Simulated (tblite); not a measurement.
Compound: C2H3BBr3N.
Numbering: `[CH3:1][C:2]#[N+:3][B-:4]([Br:5])([Br:6])[Br:7]` (hydrogens: H8, H9, H10 on C1)

Geometry (GFN2-xTB, Å), atoms numbered from 1 in this order:
```
atom  x, y, z in Å
C1     2.023   -0.395   -0.336
C2     0.639   -0.141   -0.233
N3    -0.489    0.071   -0.149
B4    -1.945    0.378   -0.044
Br5   -2.377    0.206    1.898
Br6   -2.124    2.246   -0.734
Br7   -2.858   -0.981   -1.187
H8     2.507    0.440   -0.846
H9     2.184   -1.311   -0.906
H10    2.449   -0.508    0.662
```

Level: GFN2-xTB in tblite, geometry and Hessian alike; calculated harmonic values, unscaled, isolated species. The method is semi-empirical: single wavenumbers can be off by several per cent or more. The optimisation stopped once no atom felt more than 0.01 eV/Å.

Lowest wavenumbers of the output (negative numbers stand for imaginary wavenumbers):
```
mode    cm-1
  1     -32.9
  2      36.9
  3      38.9
  4     114.5
  5     114.5
  6     162.6
  7     248.2
  8     248.4
```

Question: Is this structure a minimum?

Answer: Not by this Hessian. 1 mode is imaginary beyond 20i (33i cm⁻¹), so at this level the point lies at or near a first-order saddle. The curvature is small, so loose convergence or finite differences may be the whole cause.

Question: Which atoms move in the imaginary mode?

Answer: 33i: H9 (methyl hydrogen) 33 %, H8 (methyl hydrogen) 33 %, H10 (methyl hydrogen) 33 %. These are shares of the mass-weighted motion.

Question: What is the remedy?

Answer: Step along that mode in both directions, optimise again with tighter thresholds and repeat the frequencies. The zero-point energy of this point (31.6 kcal/mol) counts the 23 real modes alone, and thermal corrections from it aren't those of a minimum.

Run time: the GFN2-xTB harmonic vibrations run behind this (10 atoms in its input) needed 0.56 s of wall time on one thread of Arm Neoverse N1, with a peak memory of 0.18 GiB. The host was shared, so the time is rough.
